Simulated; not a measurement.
Nudged elastic band run: H7PSn

Input file:

```yaml
crystal:
  periodic: [false, false, false]
  atoms:
    - { symbol: Sn, position_ang: [0.568866, -0.125343, -0.249356] }
    - { symbol: H, position_ang: [0.770405, -0.200693, 1.462041] }
    - { symbol: H, position_ang: [2.10622, 0.089384, -1.002423] }
    - { symbol: H, position_ang: [-0.45749, 1.201921, -0.64922] }
    - { symbol: H, position_ang: [-0.145708, -1.592498, -0.807493] }
    - { symbol: P, position_ang: [-3.626559, 0.149152, 1.838085] }
    - { symbol: H, position_ang: [-3.239283, -0.244162, 0.506365] }
    - { symbol: H, position_ang: [-3.386822, -1.172108, 2.360925] }
    - { symbol: H, position_ang: [-2.29013, 0.582248, 2.161278] }
basis:
  gaussian: { orbitals: def2-SVP }
hamiltonian:
  xc: pbe
neb:
  order_check: false
  images: 7
  f_tol: 0.05
  max_iterations: 60
  final_atoms:
    - { symbol: Sn, position_ang: [-0.56204062, -0.23771951, -0.74109782] }
    - { symbol: H, position_ang: [-0.01269998, 0.61985629, 3.8519545] }
    - { symbol: H, position_ang: [0.96331652, -0.2355765, 0.07547141] }
    - { symbol: H, position_ang: [-0.63668837, 1.11386873, -1.81752162] }
    - { symbol: H, position_ang: [-0.71442975, -1.70119656, -1.65837931] }
    - { symbol: P, position_ang: [-2.40337906, 0.03068539, 1.00195108] }
    - { symbol: H, position_ang: [-3.43577856, -0.31480109, 0.05371608] }
    - { symbol: H, position_ang: [-2.26822218, -1.33653792, 1.44348341] }
    - { symbol: H, position_ang: [-0.63057901, 0.74932217, 3.41062427] }
  initial_path:
    images:
      - { positions_ang: [[0.568866, -0.125343, -0.249356], [0.770405, -0.200693, 1.462041], [2.10622, 0.089384, -1.002423], [-0.45749, 1.201921, -0.64922], [-0.145708, -1.592498, -0.807493], [-3.626559, 0.149152, 1.838085], [-3.239283, -0.244162, 0.506365], [-3.386822, -1.172108, 2.360925], [-2.29013, 0.582248, 2.161278]] }
      - { positions_ang: [[0.42503939, -0.09561967, -0.19012483], [0.58425413, -0.16902684, 1.6155875], [1.98584211, 0.06001584, -0.90633804], [-0.54283367, 1.26420997, -0.62011819], [-0.32682617, -1.54091803, -0.76149761], [-3.37268839, 0.11932841, 1.60351609], [-3.28240476, -0.38559128, 0.40006967], [-3.20279034, -0.98886244, 2.33057284], [-1.9680933, 0.42436505, 2.14853459]] }
      - { positions_ang: [[0.28121278, -0.06589635, -0.13089367], [0.39810326, -0.13736069, 1.76913399], [1.86546421, 0.03064768, -0.81025309], [-0.62817733, 1.32649893, -0.59101638], [-0.50794433, -1.48933807, -0.71550223], [-3.11881778, 0.08950482, 1.36894719], [-3.32552653, -0.52702056, 0.29377434], [-3.01875867, -0.80561688, 2.30022067], [-1.64605661, 0.26648211, 2.13579118]] }
      - { positions_ang: [[0.13738617, -0.03617302, -0.0716625], [0.21195239, -0.10569453, 1.92268049], [1.74508632, 0.00127952, -0.71416813], [-0.713521, 1.3887879, -0.56191457], [-0.6890625, -1.4377581, -0.66950684], [-2.86494718, 0.05968124, 1.13437828], [-3.36864829, -0.66844984, 0.187479], [-2.83472701, -0.62237132, 2.26986851], [-1.32401991, 0.10859916, 2.12304777]] }
      - { positions_ang: [[-0.00644043, -0.0064497, -0.01243134], [0.02580152, -0.07402838, 2.07622698], [1.62470843, -0.02808864, -0.61808318], [-0.79886466, 1.45107686, -0.53281275], [-0.87018066, -1.38617814, -0.62351145], [-2.61107657, 0.02985765, 0.89980937], [-3.41177006, -0.80987912, 0.08118367], [-2.65069534, -0.43912575, 2.23951634], [-1.00198321, -0.04928378, 2.11030436]] }
      - { positions_ang: [[-0.14534048, -0.06426715, -0.19459796], [0.01617614, 0.09944279, 2.52015886], [1.45936045, -0.0799606, -0.44469453], [-0.75832059, 1.36677483, -0.85398997], [-0.83124293, -1.46493274, -0.88222841], [-2.55915219, 0.03006458, 0.9253448], [-3.41777218, -0.68610961, 0.07431677], [-2.55507705, -0.6634788, 2.04050811], [-0.90913216, 0.1503677, 2.43538433]] }
      - { positions_ang: [[-0.28424053, -0.12208461, -0.37676458], [0.00655077, 0.27291395, 2.96409074], [1.29401247, -0.13183257, -0.27130588], [-0.71777652, 1.2824728, -1.17516719], [-0.79230521, -1.54368735, -1.14094538], [-2.50722781, 0.03027152, 0.95088022], [-3.42377431, -0.5623401, 0.06744988], [-2.45945876, -0.88783184, 1.84149987], [-0.81628111, 0.35001919, 2.76046431]] }
      - { positions_ang: [[-0.42314057, -0.17990206, -0.5589312], [-0.0030746, 0.44638512, 3.40802262], [1.12866449, -0.18370454, -0.09791724], [-0.67723245, 1.19817077, -1.4963444], [-0.75336748, -1.62244195, -1.39966234], [-2.45530343, 0.03047845, 0.97641565], [-3.42977643, -0.43857059, 0.06058298], [-2.36384047, -1.11218488, 1.64249164], [-0.72343006, 0.54967068, 3.08554429]] }
      - { positions_ang: [[-0.56204062, -0.23771951, -0.74109782], [-0.01269998, 0.61985629, 3.8519545], [0.96331652, -0.2355765, 0.07547141], [-0.63668837, 1.11386873, -1.81752162], [-0.71442975, -1.70119656, -1.65837931], [-2.40337906, 0.03068539, 1.00195108], [-3.43577856, -0.31480109, 0.05371608], [-2.26822218, -1.33653792, 1.44348341], [-0.63057901, 0.74932217, 3.41062427]] }
```

Run as:

```bash
$ dft run input.yaml --threads 2 --pin off --max-ram 3072MiB --backend cpu --events-out ev --progress --plain --runs-dir out
```

Output, in part (warnings, iteration lines, the closing report on the highest movable image, with atoms numbered from 0):

```
NEB end point (image 0): max|allowed force component| = 6.453e-3 eV/Å (the criterion of neb.relax_end_points is 1.000e-2)
NEB end point (image 8): max|allowed force component| = 2.757e-2 eV/Å (the criterion of neb.relax_end_points is 1.000e-2)
NEB iter   1: max|band force component| = 6.985e0 eV/Å  barrier→ = 4.3569 eV  barrier← = 4.4900 eV  Δτ_max = 0.2000 Å  (254 SCF iters)
NEB iter   2: max|band force component| = 3.414e0 eV/Å  barrier→ = 3.4072 eV  barrier← = 3.5403 eV  Δτ_max = 0.2000 Å  (210 SCF iters)
NEB iter   3: max|band force component| = 4.124e0 eV/Å  barrier→ = 2.7952 eV  barrier← = 2.9283 eV  Δτ_max = 0.1014 Å  (183 SCF iters)
NEB iter   4: max|band force component| = 1.002e0 eV/Å  barrier→ = 2.3705 eV  barrier← = 2.5037 eV  Δτ_max = 0.2000 Å  (178 SCF iters)
NEB iter   5: max|band force component| = 2.448e0 eV/Å  barrier→ = 1.8735 eV  barrier← = 2.0067 eV  CI = image 3  Δτ_max = 0.2000 Å  (175 SCF iters)
NEB iter   6: max|band force component| = 1.164e0 eV/Å  barrier→ = 1.8733 eV  barrier← = 2.0064 eV  CI = image 4  Δτ_max = 0.1981 Å  (169 SCF iters)
NEB iter   7: max|band force component| = 1.486e0 eV/Å  barrier→ = 2.2534 eV  barrier← = 2.3865 eV  CI = image 4  Δτ_max = 0.2000 Å  (179 SCF iters)
NEB iter   8: max|band force component| = 2.025e0 eV/Å  barrier→ = 2.1575 eV  barrier← = 2.2906 eV  CI = image 4  Δτ_max = 0.1950 Å  (173 SCF iters)
NEB iter   9: max|band force component| = 2.787e0 eV/Å  barrier→ = 2.5592 eV  barrier← = 2.6923 eV  CI = image 4  Δτ_max = 0.2000 Å  (172 SCF iters)
NEB iter  10: max|band force component| = 2.396e0 eV/Å  barrier→ = 2.6614 eV  barrier← = 2.7946 eV  CI = image 4  Δτ_max = 0.1998 Å  (173 SCF iters)
NEB iter  11: max|band force component| = 2.055e0 eV/Å  barrier→ = 2.6301 eV  barrier← = 2.7632 eV  CI = image 4  Δτ_max = 0.2000 Å  (173 SCF iters)
NEB iter  12: max|band force component| = 1.396e0 eV/Å  barrier→ = 2.6559 eV  barrier← = 2.7890 eV  CI = image 4  Δτ_max = 0.1997 Å  (175 SCF iters)
NEB iter  13: max|band force component| = 4.914e-1 eV/Å  barrier→ = 2.5987 eV  barrier← = 2.7318 eV  CI = image 4  Δτ_max = 0.1324 Å  (176 SCF iters)
NEB iter  14: max|band force component| = 3.096e-1 eV/Å  barrier→ = 2.5284 eV  barrier← = 2.6615 eV  CI = image 4  Δτ_max = 0.1973 Å  (171 SCF iters)
NEB iter  15: max|band force component| = 2.450e-1 eV/Å  barrier→ = 2.4841 eV  barrier← = 2.6172 eV  CI = image 4  Δτ_max = 0.1985 Å  (171 SCF iters)
NEB iter  16: max|band force component| = 2.796e-1 eV/Å  barrier→ = 2.4636 eV  barrier← = 2.5967 eV  CI = image 4  Δτ_max = 0.0994 Å  (169 SCF iters)
NEB iter  17: max|band force component| = 2.294e-1 eV/Å  barrier→ = 2.4508 eV  barrier← = 2.5840 eV  CI = image 4  Δτ_max = 0.0996 Å  (169 SCF iters)
NEB iter  18: max|band force component| = 1.677e-1 eV/Å  barrier→ = 2.4416 eV  barrier← = 2.5747 eV  CI = image 4  Δτ_max = 0.1001 Å  (170 SCF iters)
NEB iter  19: max|band force component| = 9.857e-2 eV/Å  barrier→ = 2.4410 eV  barrier← = 2.5741 eV  CI = image 4  Δτ_max = 0.0997 Å  (168 SCF iters)
NEB iter  20: max|band force component| = 1.262e-1 eV/Å  barrier→ = 2.4413 eV  barrier← = 2.5745 eV  CI = image 4  Δτ_max = 0.0501 Å  (171 SCF iters)
NEB iter  21: max|band force component| = 7.814e-2 eV/Å  barrier→ = 2.4375 eV  barrier← = 2.5707 eV  CI = image 4  Δτ_max = 0.0501 Å  (171 SCF iters)
NEB iter  22: max|band force component| = 9.983e-2 eV/Å  barrier→ = 2.4371 eV  barrier← = 2.5702 eV  CI = image 4  Δτ_max = 0.0250 Å  (168 SCF iters)
NEB iter  23: max|band force component| = 5.480e-2 eV/Å  barrier→ = 2.4368 eV  barrier← = 2.5699 eV  CI = image 4  Δτ_max = 0.0250 Å  (153 SCF iters)
NEB iter  24: max|band force component| = 2.519e-2 eV/Å  barrier→ = 2.4365 eV  barrier← = 2.5697 eV  CI = image 4  Δτ_max = 0.0000 Å  (332 SCF iters)
Total energy: -15222.27723352 eV, -559.4083703018 hartree
Atom 0 at    -0.235706    -0.086010    -0.035053 Å, force     0.010142     0.003334    -0.003132 eV/Å
Atom 1 at    -0.097223     1.030828     1.638381 Å, force     0.007478     0.002307    -0.002296 eV/Å
Atom 2 at     1.310658    -0.735197     0.402731 Å, force    -0.002607    -0.002978     0.003667 eV/Å
Atom 3 at    -0.317701     1.376754    -0.944878 Å, force     0.002126     0.001493    -0.004086 eV/Å
Atom 4 at    -1.047685    -1.354389    -0.943515 Å, force    -0.003932     0.003136    -0.001050 eV/Å
Atom 5 at    -2.668624    -0.304913     1.770331 Å, force    -0.002474    -0.004439     0.005544 eV/Å
Atom 6 at    -3.232966    -0.085769     0.464195 Å, force     0.003767    -0.000280     0.002631 eV/Å
Atom 7 at    -2.333257    -1.686139     1.544698 Å, force     0.002202     0.001613     0.001362 eV/Å
Atom 8 at    -1.077996     0.532736     1.723311 Å, force    -0.016702    -0.004185    -0.002640 eV/Å
Dipole moment:     0.223207    -0.060728    -0.306039 e Å
```

It converged. A structure lower than the first end lies on the path between it and the top, so the climb from that side starts below the end, which may itself be a saddle point or a shallow side well. Neighbouring images differ by up to 2.3 eV, so the band resolves the path poorly. A vibrational analysis at the climbing image gives one clearly imaginary mode, 1714i cm⁻¹: a first-order saddle point. The orbitals stay closed-shell, which can raise the energy where a bond breaks towards radicals; this wasn't checked here.

Final band (atoms are numbered from 1 in the order of the input):

```
image  path coordinate (Å)  energy (kcal/mol)  Sn1–H2 (Å)  P6–H9 (Å)  Sn1–P6 (Å)
    0                 0.00                0.0        1.72       1.44        4.69
    1                 1.39               -0.1        1.72       1.44        4.56
    2                 2.79                0.0        1.72       1.44        4.62
    3                 4.18                5.0        1.73       1.45        3.89
    4                 5.58               56.2        2.02       1.80        3.04
    5                 6.85                2.5        2.81       2.43        2.58
    6                 8.13               -3.0        3.89       3.22        2.55
    7                 9.41               -3.1        4.56       3.19        2.55
    8                10.69               -3.1        4.70       3.08        2.55
```

Time of the run: 3.2 min on 2 threads of Arm Neoverse V1, on a shared host, peak memory 0.11 GiB.
